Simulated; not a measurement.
Results of a calculation; reference values are marked as such.
Dispersion coefficients C6 (hartree bohr^6) between ground-configuration atoms and ions, from the Casimir-Polder integral (3/pi) of alpha_A(iw) alpha_B(iw). Level of theory: non-relativistic Kohn-Sham, LDA (Slater exchange, Perdew-Wang correlation), spin-polarised, spherical densities, point nucleus; open shells are filled with parallel spins first (spin-orbit coupling, left out, can overturn this in heavy ions) (a radial shooting solver on a logarithmic mesh with Libxc functionals). Response by self-consistent Sternheimer equations with the Hartree and adiabatic LDA kernel. For heavy and open-shell atoms this level of theory can miss by tens of per cent.

C6      Sn+    K2+    No+   Cd2+    Pb+     Fe     Au
Sn+   217.6
K2+   49.39  13.72
No+   408.3  81.21  916.0
Cd2+  67.55  19.17  110.8  27.11
Pb+   249.9  57.13  469.0  78.30  287.2
Fe    322.0  64.71  673.5  87.57  369.1  514.9
Au    317.0  68.68  641.7  93.89  364.1  490.4  476.6

Static polarisabilities (bohr^3): Sn+ ([Kr] 4d10 5s2 5p1) 27.98, K2+ ([Ne] 3s2 3p5) 4.012, No+ ([Rn] 5f14 7s1) 98.25, Cd2+ ([Kr] 4d10) 5.374, Pb+ ([Hg] 6p1) 32.19, Fe ([Ar] 3d6 4s2) 58.50, Au ([Xe] 4f14 5d10 6s1) 54.20. The combination rule 2 Ca Cb / ((alpha_b/alpha_a) Ca + (alpha_a/alpha_b) Cb) gives 250.0 for Sn+-Pb+, against 249.9 from the integral.

Timing: 7 timed runs behind this took 0.42 to 2.1 s of wall time each (median 1.1 s), on one thread (processor not recorded).
